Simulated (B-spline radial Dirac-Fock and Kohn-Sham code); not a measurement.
# Binding energies of Pa⁺ at several levels of theory

System: Pa⁺, configuration [Rn] 5f1 6d1 7s2 (not the ground configuration).

The density-functional columns are spherical, spin-unpolarised Dirac-Kohn-Sham results without Breit or QED terms: −ε is minus the orbital energy of the initial state and ΔSCF the difference of two total energies. The reference in the last column comes from relaxed Dirac-Fock hole states (ΔSCF) with Breit and QED corrections and a finite nucleus. All numbers are from a radial atomic solver, in eV; a selection of levels is shown. The Kohn-Sham columns are given as differences from the reference. For the 1s level of heavy atoms much of the gap between ΔSCF and the reference is the Breit and QED part, -708.1 eV here; for other levels the error of the functional can be larger.

| level | PBE −ε − DF | PBE ΔSCF − DF | Dirac-Fock |
| --- | --- | --- | --- |
| K (1s) | +28.8 | +788.3 | 112611.6 |
| L1 (2s) | -171.9 | -26.9 | 21132.7 |
| L2 (2p1/2) | -107.2 | +83.1 | 20331.5 |
| L3 (2p3/2) | -149.6 | -1.0 | 16749.0 |
| M1 (3s) | -111.4 | -67.1 | 5391.1 |
| M2 (3p1/2) | -89.3 | -41.1 | 5029.9 |
| M3 (3p3/2) | -91.6 | -50.2 | 4199.6 |
| M4 (3d3/2) | -67.7 | -17.5 | 3629.2 |
| M5 (3d5/2) | -70.5 | -22.6 | 3462.1 |
| N1 (4s) | -66.9 | -46.7 | 1410.7 |
| N2 (4p1/2) | -57.3 | -37.0 | 1248.1 |
| N3 (4p3/2) | -56.0 | -37.6 | 1030.9 |
| N4 (4d3/2) | -42.0 | -23.4 | 770.5 |
| N5 (4d5/2) | -41.8 | -23.7 | 730.5 |
| N6 (4f5/2) | -21.2 | -2.5 | 386.4 |
| N7 (4f7/2) | -21.5 | -3.0 | 376.4 |
| O1 (5s) | -26.5 | -16.0 | 331.4 |
| O2 (5p1/2) | -20.7 | -10.6 | 266.6 |
| O3 (5p3/2) | -20.9 | -11.6 | 216.5 |
| O4 (5d3/2) | -9.5 | -1.0 | 118.3 |
| O5 (5d5/2) | -9.5 | -1.2 | 110.8 |
| O6,7 (5f) | -4.0 | +2.1 | 16.45 |
| P1 (6s) | -8.8 | -3.1 | 64.37 |
| P2 (6p1/2) | -4.9 | +0.5 | 43.16 |
| P3 (6p3/2) | -4.6 | +0.4 | 34.14 |
| P4,5 (6d) | -2.8 | +0.9 | 12.48 |
| Q1 (7s) | -1.3 | +1.6 | 11.54 |

Values without a named source are computed, but for edge energies of neutral atoms, which are taken from tables.
